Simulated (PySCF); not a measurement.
## Correlation energy of Th⁶⁰⁺ (thorium, charge +60)

Starting occupation: [Ar] 3d10 4s2. Calculation: PySCF 2.14, in an even-tempered Gaussian basis (18 s from 4.5 bohr⁻², ratio 2.6; 15 p from 5.9 bohr⁻², ratio 2.6; 10 d from 5.9 bohr⁻², ratio 2.6; 6 f from 6.1 bohr⁻², ratio 2.8); X2C-1e with screened-nucleus spin-orbit coupling, Gaussian nucleus. Frozen: [Ar]; 12 electrons correlated; the 90 highest virtual spinors left out.

MP2 pair energies summed by pair of shells (mhartree):

| pair | energy | share (%) |
| --- | --- | --- |
| 3d3/2-3d5/2 | -191.33 | 34.7 |
| 3d5/2-3d5/2 | -135.34 | 24.6 |
| 4s1/2-4s1/2 | -66.05 | 12.0 |
| 3d5/2-4s1/2 | -60.66 | 11.0 |
| 3d3/2-3d3/2 | -58.56 | 10.6 |
| 3d3/2-4s1/2 | -38.74 | 7.0 |

Total MP2 correlation energy: -550.68 mhartree.

The virtual space was cut to 68 spinors, which keep -530.92 of the -550.68 mhartree of MP2 correlation.

```tsv
level	correlation energy (mhartree)
CCSD	-534.15
(T)	-0.51
CCSD(T)	-534.66
```

Diagnostics: T1 = 8.5e-05, largest double amplitude 0.060.

Cost of the coupled-cluster step: 140 s of wall time on 1 thread of Neoverse-V1 (shared host), for 12 occupied and 68 virtual spinors.

The coupled-cluster values are those of the cut space; adding the MP2 remainder, -19.76 mhartree, estimates the full space.

At this charge the one-electron X2C treatment keeps the bare 1/r₁₂, with no two-electron picture change or Breit term. The effect here is smaller than on the frozen 1s shell.
